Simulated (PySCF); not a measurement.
**How methods differ on the ionisation energy of Rf(64+)**

Rf(64+) [Kr] 4d4 [4d3/2^4, M_J = 0] → Rf(65+) [Kr] 4d3 [4d3/2^3, M_J = 3/2], as a difference of total energies. Calculation: PySCF 2.14, in an uncontracted even-tempered set (15 s from 12 bohr⁻², ratio 2.8; 14 p from 16 bohr⁻², ratio 2.8; 9 d from 16 bohr⁻², ratio 2.8; 3 f from 59 bohr⁻², ratio 3); the two-component X2C-1e Hamiltonian. Correlated levels: [Ar] 3d10 frozen; the 88 highest virtual spinors dropped. "Screened" scales the spin-orbit matrix elements by Boettger's factors to mimic the two-electron term; Breit and QED terms are absent.

| method | ionisation energy (eV) |
| --- | --- |
| GHF (spin-free) | 4431.4 |
| GMP2 (spin-free) | 4431.2 |
| GHF (screened spin-orbit) | 4489.3 |
| GMP2 (screened spin-orbit) | 4489.8 |

Breit and QED terms and the two-electron picture change are absent.

The spin-free rows relax to the high-spin LS determinant and lack the spin-orbit shift.

The labels give the starting determinants; with spin-orbit coupling the two ends relaxed to ⟨J²⟩ = 0.00, ⟨L²⟩ = 2.80, ⟨S²⟩ = 2.80 and ⟨J²⟩ = 3.75, ⟨L²⟩ = 7.74, ⟨S²⟩ = 2.37.

For comparison: 4489 ± 24 eV (theoretical estimate listed by NIST; NIST Atomic Spectra Database, ionization energies).
